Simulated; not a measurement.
Values are calculated unless marked as measured or tabulated.
Kinetic energies: the exact non-interacting value of the Kohn-Sham orbitals and orbital-free approximations, as 100 (|E| - |E exact|)/|E exact|, negative where the magnitude is too small. Species: Li [He] 2s1; Ra2+ [Rn]; Ar3+ [Ne] 3s2 3p3; Tb4+ [Xe] 4f7. Code: a radial shooting solver on a logarithmic mesh with Libxc functionals. Model: non-relativistic Kohn-Sham, PBE, spin-polarised, spherical densities, point nucleus. Every spin shell is full or empty, so the densities are truly spherical. Functionals are evaluated on that one density, not self-consistently.

\begin{tabular}{lrrrr}
functional & Li & Ra2+ & Ar3+ & Tb4+ \\ \hline
exact (hartree) & 7.41580 & 23092.8 & 523.750 & 11223.3 \\
Thomas-Fermi & -10.26 & -4.46 & -7.10 & -4.97 \\
von Weizsacker & -2.71 & -65.72 & -40.96 & -61.89 \\
TF + vW & +87.03 & +29.82 & +51.94 & +33.15 \\
TF + vW/9 & +0.55 & -0.65 & -0.54 & -0.73 \\
TF + vW/5 & +9.20 & +2.40 & +4.71 & +2.66 \\
LC94 & +0.33 & +0.04 & +0.16 & -0.01 \\
APBEK & +0.28 & +0.06 & +0.28 & +0.03 \\
revAPBEK & +1.14 & +0.19 & +0.62 & +0.18 \\
Perdew 92 & +0.57 & -0.64 & -0.53 & -0.72 \\
Thakkar & +0.59 & -0.79 & -0.09 & -0.73 \\
Pearson & -4.09 & -0.79 & -1.47 & -0.92 \\
LKT & +57.62 & +15.36 & +29.56 & +17.28 \\
PG1 & +50.11 & +11.97 & +23.89 & +13.51 \\
DePristo-Kress & -0.28 & -0.18 & +0.08 & -0.20 \\
Ernzerhof & +3.36 & -0.45 & +0.06 & -0.49 \\
\end{tabular}

Run times: 4 timed runs behind this needed 0.16 to 0.46 s of wall time each, on one thread (processor not recorded).
